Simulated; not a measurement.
The numbers below are computed, except where a source is named.
Question: Coherent X-ray form factor from a spherical all-electron density. Code: a radial shooting solver on a logarithmic mesh with Libxc functionals. Model: Dirac Kohn-Sham, exchange-only LDA, spin-unpolarised, spherical densities, finite nucleus; Fermi nuclear charge, rms radius of each element as measured or else 0.836 A^(1/3) + 0.57 fm.

| sin(theta)/lambda (1/angstrom) | f0 (electrons) |
|---|---|
| 0.05 | 105.493 |
| 0.1 | 101.661 |
| 0.15 | 96.770 |
| 0.2 | 91.667 |
| 0.25 | 86.682 |
| 0.3 | 81.915 |
| 0.4 | 73.162 |
| 0.5 | 65.583 |
| 0.6 | 59.188 |
| 0.8 | 49.365 |
| 1 | 42.340 |
| 1.25 | 35.912 |
| 1.5 | 30.913 |
| 2 | 23.080 |

The species is in the configuration that NIST lists as its ground one. Which atom or ion scatters so?

Answer: Neutral bohrium, [Rn] 5f14 6d5 7s2. Extrapolating in s^2 from the first two rows gives f0(0) = 106.8, near the electron count 107; among species with that count, the fall with angle is slower the higher Z, and the table is that of Z = 107; from so few rows the species is fixed only to a neighbour or two.

The run behind this took 0.25 s of wall time on one thread (processor not recorded).
